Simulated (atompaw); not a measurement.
# Before and after: PAW (atompaw) potential for neptunium

atompaw 4.2.0.5 input, output lines left out:

```
Np 93
GGA-PBE scalarrelativistic loggrid 2001 logderivrange -10 5 376
7 7 6 5 0 0
7 0 1.5
7 1 0
6 2 1.5
5 3 4
0 0 0
c
c
c
c
c
v
v
c
c
c
c
v
v
c
c
v
v
c
v
3
2.65 2.65 2.35 1.45
n
n
n
y
1.85
n
bloechl besselshape
bessel
```

All-electron outer shells of the reference configuration (PBE, scalar-relativistic, ld1.x):

```
shell  level (eV)  outermost node (bohr)  outermost maximum (bohr)
   5s     -325.58                   0.37                      0.62
   5p     -216.94                   0.40                      0.69
   5d     -104.23                   0.42                      0.78
   6s      -49.50                   0.76                      1.32
   6p      -23.58                   0.87                      1.58
   7s       -4.14                   1.71                      3.42
   5f       -3.85                   0.43                      1.02
   6d       -2.03                   1.05                      2.38
   7p       -1.08                   2.18                      5.04
```

Change: wave 5f channel at 1.85 Ry becomes 5f channel at -0.18 Ry.

Cutoffs: the cutoffs (Ry, on a coarse ladder) from which the occupation-weighted sum of valence levels, in a spherical-Bessel basis at the reference potential, stays within 10 and 1 mRy of its value at 400 Ry; they do not see the model core or the augmentation charge, which bear on the density cutoff.

Problem. What does the change do?

Solution. The potential gets neither clearly harder nor softer (50 Ry and 60 Ry → 50 Ry and 60 Ry); the d channel sets the loose cutoff, while the largest relative change is in f, which becomes softer; the range in which the f phases agree narrows (upper end at the end of the scan → 1.1); neither file shows a bound ghost.

```csv
quantity,base,changed
"cutoff, loose",50 Ry,50 Ry
"cutoff, tight",60 Ry,60 Ry
loose cutoff by channel (10 mRy a level),"s 12 Ry, p 12 Ry, d 40 Ry, f 30 Ry","s 12 Ry, p 12 Ry, d 40 Ry, f 25 Ry"
bound ghosts,none,none
s: phases at 2.67 bohr within 0.05 rad from the reference energy up to (Ry; the scan ends near 5),to the end of the scan,to the end of the scan
p: phases at 2.67 bohr within 0.05 rad from the reference energy up to (Ry; the scan ends near 5),to the end of the scan,to the end of the scan
d: phases at 2.67 bohr within 0.05 rad from the reference energy up to (Ry; the scan ends near 5),3.0,3.0
f: phases at 2.67 bohr within 0.05 rad from the reference energy up to (Ry; the scan ends near 5),to the end of the scan,1.1
lowest overlap eigenvalue by channel,"s 0.34, p 0.50, d 1.00, f 0.99","s 0.34, p 0.50, d 1.00, f 0.01"
```

 The cutoffs see the waves, projectors and local potential, not the compensation charge or the core.

Of two timed runs behind this, the shorter needed 13 s of wall time and the longer 14 s, on one thread (processor not recorded).
